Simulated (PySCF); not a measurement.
Cu(hfac)(C2H2), C7H3CuF6O2 (singlet state).
Geometry (PBE0-D3(BJ)/def2-SVP, Å), atoms numbered from 1 in this order:
```xyz
19
C7H3CuF6O2 angstrom
Cu    -0.548   -1.755    0.420
O      1.132   -1.021   -0.264
C      1.295    0.200   -0.485
C      2.706    0.544   -0.989
F      3.020   -0.221   -2.029
F      3.596    0.320   -0.024
F      2.821    1.817   -1.365
C      0.381    1.248   -0.313
C     -0.920    1.041    0.163
C     -1.842    2.261    0.324
F     -2.913    2.124   -0.453
F     -1.242    3.406    0.001
F     -2.253    2.353    1.585
O     -1.469   -0.035    0.492
H      0.692    2.260   -0.559
C     -1.646   -3.278    1.020
C     -0.523   -3.704    0.696
H     -2.671   -3.211    1.360
H      0.319   -4.356    0.505
```

Computed, not measured: PySCF 2.14.0, PBE0-D3(BJ)/def2-SVP geometry optimisation, gas phase.

(1) Which atoms are bound to Cu1, and at what distances?

(2) List the angles at Cu1.

(3) Describe the arrangement about Cu1 in numbers.

(4) What are the other bond lengths?

(5) Give some angles away from the centre.

(6) What are the rotational constants (commonest isotopes, rigid rotor)?

Results:

(1) 4 atoms: O14 1.952 Å, O2 1.957 Å, C17 1.969 Å, C16 1.971 Å. The nearest atom not counted as bound is H18, at 2.74 Å (others tie with it).

(2) 
```json
{"angle": "O2–Cu1–C16", "degrees": "151.0", "distance of the outer atoms (Å)": "3.80"}
{"angle": "O14–Cu1–C17", "degrees": "150.8", "distance of the outer atoms (Å)": "3.79"}
{"angle": "O2–Cu1–C17", "degrees": "114.2", "distance of the outer atoms (Å)": "3.30"}
{"angle": "O14–Cu1–C16", "degrees": "114.0", "distance of the outer atoms (Å)": "3.29"}
{"angle": "O2–Cu1–O14", "degrees": "95.0", "distance of the outer atoms (Å)": "2.88"}
{"angle": "C16–Cu1–C17", "degrees": "36.8", "distance of the outer atoms (Å)": "1.24"}
```

(3) Angles from 36.8° to 151.0°; τ4 = (360° − α − β)/141° = 0.41 with α and β the two widest (0 for a square, 1 for a tetrahedron). Some of the bound atoms are bonded to each other.

(4) O2–C3, C9–O14 1.252 Å; C3–C4, C9–C10 1.537 Å; C3–C8, C8–C9 1.401 Å; C4–F5 and 5 like bonds 1.331 Å; C16–C17 1.244 Å. (A selection.)

(5) Cu1–O2–C3 122.7°, O2–C3–C4 113.3°, O2–C3–C8 128.5°, C4–C3–C8 118.2°, C3–C4–F5 110.2°, C3–C4–F7 112.6°, F5–C4–F6 108.2°, C3–C8–C9 122.5°, Cu1–C16–C17 71.5°.

(6) A = 422.3, B = 373.0, C = 212.8 MHz: an asymmetric top.

Charge 0, singlet. No frequency check.

Timing: the PBE0-D3(BJ)/def2-SVP geometry optimisation behind this (19 atoms in its input) took 14 min of wall time on 2 threads of Intel Xeon 6975P-C, with a peak memory of 2.2 GiB. The host was shared, so the time is rough.
